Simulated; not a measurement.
C$_{6}$H$_{4}$OZr, SMILES `C#[C][Zr]([OH])([C]#C)[C]#C` from Hartree–Fock to CCSD(T)

```json
{"atom": "C1", "x (Å)": "-0.298", "y (Å)": "-3.265", "z (Å)": "-0.106"}
{"atom": "C2", "x (Å)": "-0.011", "y (Å)": "-2.083", "z (Å)": "-0.094"}
{"atom": "Zr3", "x (Å)": "0.436", "y (Å)": "0.055", "z (Å)": "-0.061"}
{"atom": "O4", "x (Å)": "2.288", "y (Å)": "0.292", "z (Å)": "-0.319"}
{"atom": "C5", "x (Å)": "-0.119", "y (Å)": "0.911", "z (Å)": "1.871"}
{"atom": "C6", "x (Å)": "-0.468", "y (Å)": "1.377", "z (Å)": "2.938"}
{"atom": "C7", "x (Å)": "-0.634", "y (Å)": "1.073", "z (Å)": "-1.670"}
{"atom": "C8", "x (Å)": "-1.266", "y (Å)": "1.629", "z (Å)": "-2.548"}
{"atom": "H9", "x (Å)": "-0.554", "y (Å)": "-4.301", "z (Å)": "-0.116"}
{"atom": "H10", "x (Å)": "3.224", "y (Å)": "0.412", "z (Å)": "-0.451"}
{"atom": "H11", "x (Å)": "-0.777", "y (Å)": "1.785", "z (Å)": "3.875"}
{"atom": "H12", "x (Å)": "-1.822", "y (Å)": "2.116", "z (Å)": "-3.318"}
```

The species carries charge 0 and has multiplicity 1. Correlated methods include outer-core shells of Zr, which these sets cover unevenly. Zr: def2 effective core potential. The geometry is a stationary point of PBE0-D4/def2-TZVP. It is one conformer, not always the lowest. Frozen core, restricted reference.

```
     basis     HF (Eh)  MP2 corr.
  def2-SVP  -350.60686   -1.17113
def2-TZVPP  -350.98062   -1.47417
def2-QZVPP  -350.99660   -1.59913
```

**Question.** Estimate the CCSD correlation energy and the (T) correction in each basis where they were run (hartree).

**Answer.** 
```json
{"basis": "def2-SVP", "CCSD corr.": "-1.20096", "(T)": "-0.05490"}
{"basis": "def2-TZVPP", "CCSD corr.": "-1.48764", "(T)": "-0.08084"}
```

Wall times of runs on this molecule (12 atoms): PBE0-D4/def2-SVP single point, 4.1 s on 2 threads; PBE0-D4/def2-TZVPP single point, 11 s on one NVIDIA H100 GPU, with 2 threads; CCSD(T)/def2-TZVPP single point, 22 s on one NVIDIA H100 GPU, with 2 threads; PBE0-D4/def2-TZVP vibrational analysis, 3 min on one NVIDIA H100 GPU, with 2 threads. The processor was AMD EPYC 7R13. The hosts and some GPUs were shared, and the program was a development build.
